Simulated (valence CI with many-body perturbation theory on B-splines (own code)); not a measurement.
The numbers below are computed, except where a source is named.
# Energy levels of Fm LXXXV

Method: valence CI with perturbative core correlation (CI+MBPT): six valence electrons over a frozen Dirac-Fock core [Ne], radial functions for each j: 9 s, 9 p, 8 d, 6 f, 3 g, 1 h, with the one-electron correlation potential Σ1 (screened to all orders), the two-electron term Σ2, the three-electron term Σ3, Breit, model QED; selected single and double excitations, second order for the rest, scaled by the run's own slope (own B-spline code, finite nucleus).

No measured spectrum was set against this ion. As an estimate, large intervals hold to a few tenths of a per cent, small ones and those within an open d or f shell to about a per cent. Among the levels kept, up to 1400 cm⁻¹ of a level comes from second order outside the variational space, and about a tenth of that is noise between levels of different J, which matters for small intervals.

Levels 46 to 59 of 59, with energies above the lowest level, (3s^2 3p1/2^2 3p3/2^2) J=2. "Leading %" is the weight of the configuration and term that name the level; weights of strongly mixed levels are sums over their largest components and can fall short, so below about 35 % the name and the second component can differ from the true leading terms, or belong to a minority configuration. In the jj column 3d3/2^4 stands for four electrons in 3d with j = 3/2.

```tsv
No.	Configuration	Term	J	E (eV)	Leading %	Leading jj	g
46	3s3p⁴3d	³D	1	2263.9	31	3s^2 3p1/2 3p3/2 3d3/2^2 (50 %)	0.402
47	3s3p⁴3d	³P	0	2264.5	54	3s 3p1/2^2 3p3/2^2 3d3/2 (71 %)	
48	3s²3p²3d²	³G	3	2265.9	17	3s 3p1/2^2 3p3/2^2 3d3/2 (53 %)	0.939
49	3s3p⁴3d	³D	2	2276.1	28	3s 3p1/2^2 3p3/2^2 3d3/2 (82 %)	1.115
50	3s²3p³3d	³D°	2	2281.9	43	3s^2 3p1/2 3p3/2^2 3d5/2 (100 %)	1.272
51	3s²3p²3d²	⁵G	3	2289.7	23	3s^2 3p1/2 3p3/2 3d3/2^2 (73 %)	0.952
52	3s²3p²3d²	³H	4	2290.8	36	3s^2 3p1/2 3p3/2 3d3/2^2 (94 %)	0.973
53	3s²3p³3d	¹F°	3	2290.9	36	3s^2 3p1/2 3p3/2^2 3d5/2 (100 %)	1.096
54	3s²3p³3d	³D°	2	2295.9	49	3s^2 3p1/2 3p3/2^2 3d5/2 (99 %)	1.125
55	3s²3p³3d	³S°	1	2298.0	41	3s^2 3p1/2 3p3/2^2 3d5/2 (98 %)	1.340
56	3s3p⁴3d	³D	1	2301.8	21	3s 3p1/2^2 3p3/2^2 3d3/2 (57 %)	0.598
57	3s²3p³3d	¹F°	3	2307.6	45	3s^2 3p1/2 3p3/2^2 3d5/2 (99 %)	1.098
58	3s3p⁴3d	³D	2	2307.6	16	3s 3p1/2^2 3p3/2^2 3d3/2 (64 %)	0.918
59	3s²3p³3d	³P°	2	2308.4	48	3s^2 3p1/2 3p3/2^2 3d5/2 (98 %)	1.221
```

Timing: the calculation behind this took 12 min of wall time on one thread of Intel Xeon at 2.3 GHz. The host was shared, so the time is rough.
